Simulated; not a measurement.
Species: Gd. Configuration: [Xe] 4f7 5d1 6s2.

Calculated with a radial shooting solver on a logarithmic mesh with Libxc functionals: scalar-relativistic Kohn-Sham, PBE, spin-unpolarised, spherical densities, finite nucleus; Fermi nuclear charge, rms radius 5.1569 fm.

Energy parts (hartree):
| part | energy |
|---|---|
| total | -11270.2583 |
| kinetic | 12100.1110 |
| electron-nucleus | -27490.3348 |
| Hartree | 4368.4643 |
| exchange-correlation | -248.4989 |

Orbitals (lengths in bohr, moments of r in powers of bohr):
| orbital | occ. | eigenvalue (hartree) | <1/r> | <r> |
|---|---|---|---|---|
| 1s | 2 | -1840.965 | 71.64 | 0.02191 |
| 2s | 2 | -303.9798 | 16.62 | 0.09329 |
| 2p | 6 | -270.5337 | 15.52 | 0.08237 |
| 3s | 2 | -67.39070 | 6.099 | 0.2444 |
| 3p | 6 | -57.02657 | 5.734 | 0.2430 |
| 3d | 10 | -43.33900 | 5.441 | 0.2212 |
| 4s | 2 | -13.57430 | 2.570 | 0.5528 |
| 4p | 6 | -10.15741 | 2.363 | 0.5851 |
| 4d | 10 | -5.42866 | 2.082 | 0.6359 |
| 5s | 2 | -1.82758 | 0.9948 | 1.333 |
| 5p | 6 | -1.00201 | 0.8376 | 1.561 |
| 4f | 7 | -0.31968 | 1.522 | 0.8661 |
| 6s | 2 | -0.15161 | 0.3146 | 3.991 |
| 5d | 1 | -0.09311 | 0.4717 | 2.848 |
| 6p | 0 | -0.04899 | 0.2213 | 5.640 |

The highest occupied level is 5d at -2.534 eV. The electron density at the nucleus is 6.583e+05 e/bohr^3 (large components only). For comparison, the ionisation energy in NIST's Atomic Spectra Database is 6.150 eV (measured). In exact Kohn-Sham theory the highest level is minus the ionisation energy, but local and semilocal functionals leave it too shallow, through self-interaction and a potential that decays too fast; potentials with the right tail come closer.

Beside tabulated values, note that spin-unpolarised runs miss the spin-polarisation part of the exchange energy of open shells.

Time and hardware: the run behind this took 0.2 s of wall time on one thread (processor not recorded).
